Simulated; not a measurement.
# Nudged elastic band run: F$_{2}$H$_{5}$NOSZr

The input (input.yaml):

```yaml
crystal:
  periodic: [false, false, false]
  atoms:
    - { symbol: Zr, position_ang: [0.011587, 0.004755, 0.057077] }
    - { symbol: O, position_ang: [-0.252041, -0.010356, 2.011528] }
    - { symbol: H, position_ang: [-0.717501, 0.567338, 2.637198] }
    - { symbol: F, position_ang: [1.803578, 0.559319, -0.410898] }
    - { symbol: "N", position_ang: [-1.045054, 1.601057, -0.642499] }
    - { symbol: H, position_ang: [-2.025451, 1.592765, -0.94835] }
    - { symbol: H, position_ang: [-0.671586, 2.54575, -0.794559] }
    - { symbol: F, position_ang: [-0.962735, -1.449325, -0.779979] }
    - { symbol: S, position_ang: [1.587483, -2.491326, 0.99864] }
    - { symbol: H, position_ang: [0.504855, -3.295123, 0.805796] }
    - { symbol: H, position_ang: [1.115666, -2.065455, 2.205947] }
basis:
  gaussian: { orbitals: def2-SVP }
hamiltonian:
  xc: pbe
  dispersion: d4
neb:
  order_check: false
  images: 7
  f_tol: 0.03
  max_iterations: 60
  final_atoms:
    - { symbol: Zr, position_ang: [-0.13193527, -0.49281542, -0.27386742] }
    - { symbol: O, position_ang: [-0.68171126, -0.13818204, 2.0626637] }
    - { symbol: H, position_ang: [-1.38667626, -0.79042669, 2.25269919] }
    - { symbol: F, position_ang: [0.24392777, -0.81271186, -2.12761161] }
    - { symbol: "N", position_ang: [-0.19785045, 1.53090647, -0.24365804] }
    - { symbol: H, position_ang: [0.06670223, 2.14395914, -1.02446177] }
    - { symbol: H, position_ang: [-0.62388898, 2.09489257, 0.50043347] }
    - { symbol: F, position_ang: [-1.71593714, -1.57712237, 0.05309223] }
    - { symbol: S, position_ang: [1.96708518, -1.27191507, 0.89477917] }
    - { symbol: H, position_ang: [1.65933279, -2.57876374, 0.63932196] }
    - { symbol: H, position_ang: [0.14975239, -0.54842198, 2.40651011] }
  initial_path:
    images:
      - { positions_ang: [[0.011587, 0.004755, 0.057077], [-0.252041, -0.010356, 2.011528], [-0.717501, 0.567338, 2.637198], [1.803578, 0.559319, -0.410898], [-1.045054, 1.601057, -0.642499], [-2.025451, 1.592765, -0.94835], [-0.671586, 2.54575, -0.794559], [-0.962735, -1.449325, -0.779979], [1.587483, -2.491326, 0.99864], [0.504855, -3.295123, 0.805796], [1.115666, -2.065455, 2.205947]] }
      - { positions_ang: [[0.00811562, 0.00349556, 0.04270289], [-0.1869953, -0.0073748, 2.11353534], [-0.76300996, 0.35532187, 2.66809663], [1.81816807, 0.41988449, -0.47511598], [-1.04595452, 1.65110075, -0.66517191], [-2.03656204, 1.63070423, -0.96412353], [-0.63609868, 2.58994679, -0.7976031], [-0.95597096, -1.49141082, -0.74859961], [1.56359624, -2.432621, 0.97237225], [0.55559247, -3.3240648, 0.79950551], [1.02792005, -1.83558326, 2.1943025]] }
      - { positions_ang: [[0.00464424, 0.00223612, 0.02832879], [-0.12194959, -0.00439359, 2.21554267], [-0.80851892, 0.14330574, 2.69899525], [1.83275813, 0.28044997, -0.53933396], [-1.04685503, 1.7011445, -0.68784482], [-2.04767309, 1.66864346, -0.97989705], [-0.60061135, 2.63414357, -0.80064719], [-0.94920692, -1.53349664, -0.71722022], [1.53970949, -2.373916, 0.94610451], [0.60632994, -3.3530066, 0.79321503], [0.9401741, -1.60571152, 2.18265799]] }
      - { positions_ang: [[0.00117287, 0.00097668, 0.01395468], [-0.05690389, -0.00141239, 2.31755001], [-0.85402787, -0.06871039, 2.72989388], [1.8473482, 0.14101546, -0.60355194], [-1.04775555, 1.75118825, -0.71051773], [-2.05878413, 1.70658269, -0.99567058], [-0.56512403, 2.67834036, -0.80369129], [-0.94244288, -1.57558246, -0.68584083], [1.51582273, -2.315211, 0.91983676], [0.65706741, -3.38194839, 0.78692454], [0.85242815, -1.37583979, 2.17101349]] }
      - { positions_ang: [[-0.00229851, -0.00028276, -0.00041942], [0.00814182, 0.00156881, 2.41955735], [-0.89953683, -0.28072652, 2.76079251], [1.86193826, 0.00158094, -0.66776992], [-1.04865607, 1.801232, -0.73319063], [-2.06989517, 1.74452192, -1.0114441], [-0.52963671, 2.72253714, -0.80673539], [-0.93567884, -1.61766828, -0.65446144], [1.49193598, -2.256506, 0.89356902], [0.70780488, -3.41089019, 0.78063405], [0.76468219, -1.14596805, 2.15936899]] }
      - { positions_ang: [[-0.0347077, -0.12341592, -0.06878142], [-0.16432145, -0.0333689, 2.33033394], [-1.02132169, -0.40815157, 2.63376918], [1.45743564, -0.20199226, -1.03273034], [-0.83595466, 1.73365061, -0.61080748], [-1.53574582, 1.84438122, -1.01469852], [-0.55319978, 2.565626, -0.47994317], [-1.13074341, -1.60753181, -0.47757303], [1.61072328, -2.01035827, 0.89387155], [0.94568686, -3.20285858, 0.74530603], [0.61094974, -0.99658153, 2.22115427]] }
      - { positions_ang: [[-0.06711689, -0.24654909, -0.13714342], [-0.33678472, -0.06830661, 2.24111052], [-1.14310655, -0.53557661, 2.50674585], [1.05293302, -0.40556546, -1.39769076], [-0.62325326, 1.66606923, -0.48842434], [-1.00159647, 1.94424053, -1.01795294], [-0.57676284, 2.40871485, -0.15315096], [-1.32580799, -1.59739533, -0.30068461], [1.72951058, -1.76421054, 0.89417409], [1.18356883, -2.99482696, 0.70997801], [0.45721729, -0.84719501, 2.28293955]] }
      - { positions_ang: [[-0.09952608, -0.36968226, -0.20550542], [-0.50924799, -0.10324433, 2.15188711], [-1.26489141, -0.66300165, 2.37972252], [0.64843039, -0.60913866, -1.76265118], [-0.41055185, 1.59848785, -0.36604119], [-0.46744712, 2.04409984, -1.02120735], [-0.60032591, 2.25180371, 0.17364126], [-1.52087257, -1.58725885, -0.12379619], [1.84829788, -1.5180628, 0.89447663], [1.42145081, -2.78679535, 0.67464998], [0.30348484, -0.6978085, 2.34472483]] }
      - { positions_ang: [[-0.13193527, -0.49281542, -0.27386742], [-0.68171126, -0.13818204, 2.0626637], [-1.38667626, -0.79042669, 2.25269919], [0.24392777, -0.81271186, -2.12761161], [-0.19785045, 1.53090647, -0.24365804], [0.06670223, 2.14395914, -1.02446177], [-0.62388898, 2.09489257, 0.50043347], [-1.71593714, -1.57712237, 0.05309223], [1.96708518, -1.27191507, 0.89477917], [1.65933279, -2.57876374, 0.63932196], [0.14975239, -0.54842198, 2.40651011]] }
```

Command:

```bash
$ dft run input.yaml --threads 4 --pin off --max-ram 5120MiB --backend cpu --events-out ev --progress --plain --runs-dir out
```

Output, in part (warnings, iteration lines, the closing report on the highest movable image, with atoms numbered from 0):

```
NEB end point (image 0): max|allowed force component| = 6.549e-3 eV/Å (the criterion of neb.relax_end_points is 1.000e-2)
NEB end point (image 8): max|allowed force component| = 1.297e-2 eV/Å (the criterion of neb.relax_end_points is 1.000e-2)
NEB iter   1: max|band force component| = 3.318e1 eV/Å  barrier→ = 8.5203 eV  barrier← = 8.6490 eV  Δτ_max = 0.2000 Å  (277 SCF iters)
NEB iter   2: max|band force component| = 2.620e0 eV/Å  barrier→ = 1.2857 eV  barrier← = 1.4143 eV  Δτ_max = 0.2000 Å  (248 SCF iters)
NEB iter   3: max|band force component| = 1.436e0 eV/Å  barrier→ = 0.8575 eV  barrier← = 0.9862 eV  Δτ_max = 0.1974 Å  (236 SCF iters)
NEB iter   4: max|band force component| = 1.092e0 eV/Å  barrier→ = 0.7098 eV  barrier← = 0.8385 eV  Δτ_max = 0.1996 Å  (239 SCF iters)
NEB iter   5: max|band force component| = 8.988e-1 eV/Å  barrier→ = 0.6610 eV  barrier← = 0.7897 eV  Δτ_max = 0.1983 Å  (230 SCF iters)
NEB iter   6: max|band force component| = 1.065e0 eV/Å  barrier→ = 0.5757 eV  barrier← = 0.7044 eV  Δτ_max = 0.1009 Å  (227 SCF iters)
NEB iter   7: max|band force component| = 7.959e-1 eV/Å  barrier→ = 0.5276 eV  barrier← = 0.6563 eV  Δτ_max = 0.1006 Å  (207 SCF iters)
NEB iter   8: max|band force component| = 3.051e-1 eV/Å  barrier→ = 0.4955 eV  barrier← = 0.6242 eV  CI = image 3  Δτ_max = 0.1957 Å  (210 SCF iters)
NEB iter   9: max|band force component| = 4.334e-1 eV/Å  barrier→ = 0.5053 eV  barrier← = 0.6340 eV  CI = image 3  Δτ_max = 0.0988 Å  (210 SCF iters)
NEB iter  10: max|band force component| = 2.724e-1 eV/Å  barrier→ = 0.4836 eV  barrier← = 0.6123 eV  CI = image 3  Δτ_max = 0.0984 Å  (209 SCF iters)
NEB iter  11: max|band force component| = 3.983e-1 eV/Å  barrier→ = 0.4594 eV  barrier← = 0.5881 eV  CI = image 3  Δτ_max = 0.0494 Å  (208 SCF iters)
NEB iter  12: max|band force component| = 1.675e-1 eV/Å  barrier→ = 0.4498 eV  barrier← = 0.5785 eV  CI = image 3  Δτ_max = 0.0990 Å  (209 SCF iters)
NEB iter  13: max|band force component| = 1.894e-1 eV/Å  barrier→ = 0.4295 eV  barrier← = 0.5581 eV  CI = image 3  Δτ_max = 0.0491 Å  (207 SCF iters)
NEB iter  14: max|band force component| = 1.223e-1 eV/Å  barrier→ = 0.4191 eV  barrier← = 0.5478 eV  CI = image 3  Δτ_max = 0.0495 Å  (206 SCF iters)
NEB iter  15: max|band force component| = 1.163e-1 eV/Å  barrier→ = 0.4086 eV  barrier← = 0.5373 eV  CI = image 3  Δτ_max = 0.0492 Å  (208 SCF iters)
NEB iter  16: max|band force component| = 1.095e-1 eV/Å  barrier→ = 0.3981 eV  barrier← = 0.5267 eV  CI = image 3  Δτ_max = 0.0496 Å  (208 SCF iters)
NEB iter  17: max|band force component| = 9.868e-2 eV/Å  barrier→ = 0.3875 eV  barrier← = 0.5161 eV  CI = image 3  Δτ_max = 0.0492 Å  (211 SCF iters)
NEB iter  18: max|band force component| = 1.212e-1 eV/Å  barrier→ = 0.3769 eV  barrier← = 0.5055 eV  CI = image 3  Δτ_max = 0.0246 Å  (208 SCF iters)
NEB iter  19: max|band force component| = 9.503e-2 eV/Å  barrier→ = 0.3716 eV  barrier← = 0.5003 eV  CI = image 3  Δτ_max = 0.0247 Å  (212 SCF iters)
NEB iter  20: max|band force component| = 9.893e-2 eV/Å  barrier→ = 0.3663 eV  barrier← = 0.4950 eV  CI = image 3  Δτ_max = 0.0246 Å  (210 SCF iters)
NEB iter  21: max|band force component| = 1.017e-1 eV/Å  barrier→ = 0.3615 eV  barrier← = 0.4902 eV  CI = image 3  Δτ_max = 0.0493 Å  (211 SCF iters)
NEB iter  22: max|band force component| = 1.062e-1 eV/Å  barrier→ = 0.3536 eV  barrier← = 0.4822 eV  CI = image 3  Δτ_max = 0.0493 Å  (207 SCF iters)
NEB iter  23: max|band force component| = 1.073e-1 eV/Å  barrier→ = 0.3478 eV  barrier← = 0.4764 eV  CI = image 3  Δτ_max = 0.0493 Å  (207 SCF iters)
NEB iter  24: max|band force component| = 1.004e-1 eV/Å  barrier→ = 0.3438 eV  barrier← = 0.4725 eV  CI = image 3  Δτ_max = 0.0493 Å  (207 SCF iters)
NEB iter  25: max|band force component| = 8.134e-2 eV/Å  barrier→ = 0.3416 eV  barrier← = 0.4702 eV  CI = image 3  Δτ_max = 0.0494 Å  (208 SCF iters)
NEB iter  26: max|band force component| = 5.392e-2 eV/Å  barrier→ = 0.3403 eV  barrier← = 0.4690 eV  CI = image 3  Δτ_max = 0.0494 Å  (205 SCF iters)
NEB iter  27: max|band force component| = 6.752e-2 eV/Å  barrier→ = 0.3399 eV  barrier← = 0.4685 eV  CI = image 3  Δτ_max = 0.0246 Å  (211 SCF iters)
NEB iter  28: max|band force component| = 5.218e-2 eV/Å  barrier→ = 0.3397 eV  barrier← = 0.4684 eV  CI = image 3  Δτ_max = 0.0246 Å  (212 SCF iters)
NEB iter  29: max|band force component| = 4.646e-2 eV/Å  barrier→ = 0.3397 eV  barrier← = 0.4683 eV  CI = image 3  Δτ_max = 0.0246 Å  (212 SCF iters)
NEB iter  30: max|band force component| = 4.712e-2 eV/Å  barrier→ = 0.3397 eV  barrier← = 0.4683 eV  CI = image 3  Δτ_max = 0.0246 Å  (191 SCF iters)
NEB iter  31: max|band force component| = 4.731e-2 eV/Å  barrier→ = 0.3397 eV  barrier← = 0.4683 eV  CI = image 3  Δτ_max = 0.0246 Å  (189 SCF iters)
NEB iter  32: max|band force component| = 4.651e-2 eV/Å  barrier→ = 0.3397 eV  barrier← = 0.4683 eV  CI = image 3  Δτ_max = 0.0246 Å  (189 SCF iters)
NEB iter  33: max|band force component| = 4.444e-2 eV/Å  barrier→ = 0.3396 eV  barrier← = 0.4683 eV  CI = image 3  Δτ_max = 0.0246 Å  (188 SCF iters)
NEB iter  34: max|band force component| = 4.230e-2 eV/Å  barrier→ = 0.3396 eV  barrier← = 0.4683 eV  CI = image 3  Δτ_max = 0.0247 Å  (174 SCF iters)
NEB iter  35: max|band force component| = 3.798e-2 eV/Å  barrier→ = 0.3396 eV  barrier← = 0.4683 eV  CI = image 3  Δτ_max = 0.0246 Å  (182 SCF iters)
NEB iter  36: max|band force component| = 3.435e-2 eV/Å  barrier→ = 0.3396 eV  barrier← = 0.4683 eV  CI = image 3  Δτ_max = 0.0490 Å  (178 SCF iters)
NEB iter  37: max|band force component| = 2.838e-2 eV/Å  barrier→ = 0.3396 eV  barrier← = 0.4683 eV  CI = image 3  Δτ_max = 0.0000 Å  (400 SCF iters)
Total energy: -21151.90705713 eV, -777.3182470720 hartree
Atom 0 at     0.162563    -0.219016    -0.197155 Å, force    -0.000336     0.000009     0.000099 eV/Å
Atom 1 at     0.006403    -0.145030     1.925483 Å, force     0.000182     0.000248     0.000145 eV/Å
Atom 2 at    -0.423415     0.376594     2.626478 Å, force    -0.000026     0.000107    -0.000127 eV/Å
Atom 3 at     1.809775     0.438532    -0.919499 Å, force     0.000046    -0.000052     0.000024 eV/Å
Atom 4 at    -1.015696     1.426129    -0.450177 Å, force     0.000243     0.000036    -0.000065 eV/Å
Atom 5 at    -2.037581     1.437953    -0.559327 Å, force     0.000051     0.000049    -0.000010 eV/Å
Atom 6 at    -0.686785     2.400026    -0.465838 Å, force    -0.000326    -0.000203     0.000053 eV/Å
Atom 7 at    -0.924094    -1.494243    -1.132466 Å, force     0.000122     0.000118    -0.000108 eV/Å
Atom 8 at     1.452071    -2.332465     1.181780 Å, force    -0.000222     0.000113     0.000202 eV/Å
Atom 9 at     0.378703    -3.165209     1.071955 Å, force     0.000041     0.000069    -0.000017 eV/Å
Atom 10 at     0.626858    -1.163871     2.058667 Å, force     0.000225    -0.000494    -0.000195 eV/Å
Dipole moment:    -0.668444     0.615823     0.508325 e Å
```

The forces met the threshold. The profile has 2 maxima (images 3, 5) with wells between them (image 4): this band takes more than one step, which may be the mechanism or a detour left from its start path. A vibrational analysis at the climbing image gives one clearly imaginary mode, 583i cm⁻¹, and a faint second one (39i cm⁻¹) that may be numerical noise or a soft torsion: probably a first-order saddle point. The orbitals stay closed-shell, which can raise the energy where a bond breaks towards radicals; this wasn't checked here.

Final band (atoms are numbered from 1 in the order of the input):

```json
{"image": "0", "path coordinate (Å)": "0.00", "energy (kJ/mol)": "0.0", "S9–H11 (Å)": "1.36", "O2–H11 (Å)": "2.48"}
{"image": "1", "path coordinate (Å)": "0.53", "energy (kJ/mol)": "1.7", "S9–H11 (Å)": "1.37", "O2–H11 (Å)": "2.05"}
{"image": "2", "path coordinate (Å)": "1.06", "energy (kJ/mol)": "11.7", "S9–H11 (Å)": "1.41", "O2–H11 (Å)": "1.67"}
{"image": "3", "path coordinate (Å)": "1.59", "energy (kJ/mol)": "32.8", "S9–H11 (Å)": "1.68", "O2–H11 (Å)": "1.20"}
{"image": "4", "path coordinate (Å)": "2.95", "energy (kJ/mol)": "15.8", "S9–H11 (Å)": "2.14", "O2–H11 (Å)": "1.01"}
{"image": "5", "path coordinate (Å)": "4.31", "energy (kJ/mol)": "19.5", "S9–H11 (Å)": "2.17", "O2–H11 (Å)": "1.00"}
{"image": "6", "path coordinate (Å)": "5.67", "energy (kJ/mol)": "16.6", "S9–H11 (Å)": "2.24", "O2–H11 (Å)": "1.00"}
{"image": "7", "path coordinate (Å)": "7.04", "energy (kJ/mol)": "0.5", "S9–H11 (Å)": "2.31", "O2–H11 (Å)": "0.99"}
{"image": "8", "path coordinate (Å)": "8.40", "energy (kJ/mol)": "-12.4", "S9–H11 (Å)": "2.47", "O2–H11 (Å)": "0.99"}
```

Time of the run: 7.5 min on 4 threads of Arm Neoverse V1 (shared host), peak memory 0.2 GiB.
